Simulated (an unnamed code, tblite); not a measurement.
Cost and result up the ladder for `CN1C=CC(=C/C=C/c2scc[s+]2)C=C1` (27 atoms). The state is a singlet with charge 1. Geometry: PBE-D4/def2-SVP.

| atom | x (Å) | y (Å) | z (Å) |
| --- | --- | --- | --- |
| C1 | 4.1911 | -2.7189 | 1.6758 |
| N2 | 3.2123 | -1.8335 | 1.0348 |
| C3 | 1.9177 | -1.7892 | 1.4864 |
| C4 | 0.9624 | -1.0085 | 0.8752 |
| C5 | 1.2818 | -0.2031 | -0.2684 |
| C6 | 0.3579 | 0.6394 | -0.9512 |
| C7 | -0.9844 | 0.8143 | -0.6316 |
| C8 | -1.8550 | 1.6712 | -1.3321 |
| C9 | -3.2063 | 1.8640 | -1.0343 |
| S10 | -4.0675 | 1.0559 | 0.2605 |
| C11 | -5.6070 | 1.8195 | -0.0360 |
| C12 | -5.6665 | 2.7043 | -1.0632 |
| S13 | -4.1957 | 2.9706 | -1.9575 |
| C14 | 2.6437 | -0.2873 | -0.7075 |
| C15 | 3.5609 | -1.0855 | -0.0600 |
| H16 | 4.1465 | -3.7346 | 1.2323 |
| H17 | 5.2076 | -2.3080 | 1.5384 |
| H18 | 3.9790 | -2.7858 | 2.7585 |
| H19 | 1.6928 | -2.4109 | 2.3644 |
| H20 | -0.0510 | -1.0182 | 1.2982 |
| H21 | 0.7567 | 1.2048 | -1.8097 |
| H22 | -1.4043 | 0.2535 | 0.2230 |
| H23 | -1.4494 | 2.2428 | -2.1831 |
| H24 | -6.4476 | 1.5461 | 0.6175 |
| H25 | -6.5636 | 3.2600 | -1.3709 |
| H26 | 2.9790 | 0.2971 | -1.5762 |
| H27 | 4.6086 | -1.1598 | -0.3833 |

The unnamed code on 4 threads of Intel Xeon on a shared host; xTB runs through tblite. Times are rough, summed over both states, and most runs start from the orbitals of an earlier one. PBE0-D4/def2-TZVP serves as the yardstick here, not as an exact answer. The other state is a doublet.

The xTB rows come from tblite.

Raw xTB energies of ions are shifted by several eV.

```csv
level,functions,wall time
GFN2-xTB,82,-
GFN1-xTB,94,-
PBE-D4/def2-TZVP (with forces),549,49 s
PBE0-D4/def2-TZVP (with forces),549,3.5 min
```

**Question.** Estimate what each level gives for the vertical IE (eV).

**Answer.** 
```json
{"level": "GFN2-xTB", "vertical IE (eV)": "14.83", "difference from PBE0-D4/def2-TZVP (eV)": "4.99"}
{"level": "GFN1-xTB", "vertical IE (eV)": "15.89", "difference from PBE0-D4/def2-TZVP (eV)": "6.05"}
{"level": "PBE-D4/def2-TZVP (with forces)", "vertical IE (eV)": "9.84", "difference from PBE0-D4/def2-TZVP (eV)": "0.00"}
{"level": "PBE0-D4/def2-TZVP (with forces)", "vertical IE (eV)": "9.84", "difference from PBE0-D4/def2-TZVP (eV)": "0.00"}
```
